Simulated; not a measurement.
Nd XXXIII, 28 electrons, occupied as [Ar] 3d10 (the NIST ground configuration). Method: Dirac Kohn-Sham, PBE, spin-unpolarised, spherical densities, point nucleus; computed with a radial shooting solver on a logarithmic mesh with Libxc functionals.

Unscreened Slater integrals over Kohn-Sham orbitals (hartree). Large and small components are both included. Empty in this configuration: 4s1/2.

F0(3d5/2,3d5/2): 3.8473
F2(3d5/2,3d5/2): 1.9596
F4(3d5/2,3d5/2): 1.2604
F0(3d5/2,3d3/2): 3.8767
F2(3d5/2,3d3/2): 1.9695
G2(3d5/2,3d3/2): 1.9486
G4(3d5/2,3d3/2): 1.2530
F0(3d5/2,3p3/2): 3.5909
F2(3d5/2,3p3/2): 1.7284
G1(3d5/2,3p3/2): 1.8878
G3(3d5/2,3p3/2): 1.2452
F0(3d5/2,3p1/2): 3.6845
G3(3d5/2,3p1/2): 1.3133
F0(3d5/2,4s1/2): 2.1320
G2(3d5/2,4s1/2): 0.20329
F0(3d3/2,3d3/2): 3.9070
F2(3d3/2,3d3/2): 1.9804
F0(3d3/2,3p3/2): 3.6139
F2(3d3/2,3p3/2): 1.7261
G1(3d3/2,3p3/2): 1.8684
G3(3d3/2,3p3/2): 1.2324
F0(3d3/2,3p1/2): 3.7096
G1(3d3/2,3p1/2): 2.0166
F0(3d3/2,4s1/2): 2.1378
G2(3d3/2,4s1/2): 0.20161
F0(3p3/2,3p3/2): 3.4378
F2(3p3/2,3p3/2): 1.7273
F0(3p3/2,3p1/2): 3.5145
G2(3p3/2,3p1/2): 1.7421
F0(3p3/2,4s1/2): 2.0937
G1(3p3/2,4s1/2): 0.21303
F0(3p1/2,3p1/2): 3.5986
F0(3p1/2,4s1/2): 2.1120
G1(3p1/2,4s1/2): 0.21483
F0(4s1/2,4s1/2): 1.6991

The run behind this needed 0.13 s (wall time) on one thread (processor not recorded).
